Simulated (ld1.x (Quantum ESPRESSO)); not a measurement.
## carbon (C): excitation energies, all-electron against ultrasoft

carbon (C), ultrasoft, made with ld1.x (Quantum ESPRESSO) 7.5 (PBE, non-relativistic). Core [He], reference 2s1.75 2p2.25. Waves: 2s (bound): rcut 0.85, rcutus 0.95 bohr; 2s channel at 1.4 Ry: rcut 0.85, rcutus 0.95 bohr; 2p (bound): rcut 1.80, rcutus 2.45 bohr; 2p channel at 0.05 Ry: rcut 1.80, rcutus 2.45 bohr; 3d channel at -0.1 Ry: rcut 1.95, rcutus 2.55 bohr. Local part: all-electron potential smoothed inside 1.25 bohr (lloc = -1). Core correction: none. Augmentation charge: PSQ, inside the norm-conserving radii.

Energies are relative to the spin-unpolarised reference configuration 2s1.75 2p2.25; without spin polarisation the order of configurations can differ from experiment.

Its overlap operator is not positive definite in a basis up to 400 Ry (lowest eigenvalue d -6.96), so the file is unfit for use: the generalised eigenproblem breaks down once the basis is large enough, and its test numbers describe a broken file.

```tsv
valence configuration	charge	ΔE all-electron (eV)	error AE − PS (meV)
2s2 2p2	0	-2.113	+1.2
2s2 2p1	+1	8.752	+29
2s2 2p0	+2	32.911	+230
2s2 2p1.5	+0.5	1.852	+7.7
2s0 2p4	0	14.831	+46
2s2 2p2.3	-0.3	-3.273	+0.4
2s1 2p2	+1	17.488	-0.5
```

Levels in the configuration 2s2 2p1:

| level | all-electron (eV) | pseudo (eV) |
| --- | --- | --- |
| 2s | -25.745 | -25.746 |
| 2p | -17.008 | -16.940 |

The ghost test of this file was not conclusive.

The calculation behind this needed 0.97 s on one thread (processor not recorded).
